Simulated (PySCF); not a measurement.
**AtBr: a composite coupled-cluster calculation**

State: ¹Σ⁺, singlet, closed shell. De refers to At + Br. RHF-based CCSD(T) in PySCF 2.14 with At cc-pVTZ-PP with ECP60, Br cc-pVTZ-PP with ECP10 and At cc-pVQZ-PP with ECP60, Br cc-pVQZ-PP with ECP10 (frozen core orbitals: 18; scalar-relativistic core potentials). Correlation energies are extrapolated as n⁻³ (n = 3, 4), Hartree–Fock as (n+1)·exp(−9√n).

```json
{"Level": "CCSD(T)/TZ", "Re (Å)": "2.5908", "ωe (cm⁻¹)": "236.9", "ωexe (cm⁻¹)": "0.627", "αe (cm⁻¹)": "0.000133", "De (eV)": "1.845"}
{"Level": "CCSD(T)/QZ", "Re (Å)": "2.5771", "ωe (cm⁻¹)": "240.9", "ωexe (cm⁻¹)": "0.604", "αe (cm⁻¹)": "0.000130", "De (eV)": "2.000"}
{"Level": "HF/CBS", "Re (Å)": "2.5520", "ωe (cm⁻¹)": "259.5", "ωexe (cm⁻¹)": "0.459", "αe (cm⁻¹)": "0.000109", "De (eV)": "0.652"}
{"Level": "MP2/CBS", "Re (Å)": "2.5526", "ωe (cm⁻¹)": "254.6", "ωexe (cm⁻¹)": "0.527", "αe (cm⁻¹)": "0.000119", "De (eV)": "2.208"}
{"Level": "CCSD/CBS", "Re (Å)": "2.5623", "ωe (cm⁻¹)": "249.5", "ωexe (cm⁻¹)": "0.546", "αe (cm⁻¹)": "0.000122", "De (eV)": "1.928"}
{"Level": "CCSD(T)/CBS", "Re (Å)": "2.5704", "ωe (cm⁻¹)": "243.7", "ωexe (cm⁻¹)": "0.597", "αe (cm⁻¹)": "0.000129", "De (eV)": "2.097"}
```

How much is left between CCSD(T)/QZ and the basis-set limit, and how much do the triples give at the limit?

CCSD(T)/CBS less CCSD(T)/QZ: -6.7 mÅ in Re, +2.8 cm⁻¹ in ωe and +0.097 eV in De. CCSD(T)/CBS less CCSD/CBS: +8.1 mÅ in Re, -5.8 cm⁻¹ in ωe and +0.169 eV in De.

The T1 diagnostic is 0.009. The open-shell atoms are computed with UHF. Spin–orbit coupling, excitations beyond (T) and corrections to the Born–Oppenheimer picture are left out, and spin–orbit coupling matters for open p, d or f shells this heavy.

The whole job (state search and all basis sets along the bond) took about 3 min on 4 threads of Arm Neoverse V1 (shared host), peak memory 3.4 GiB.
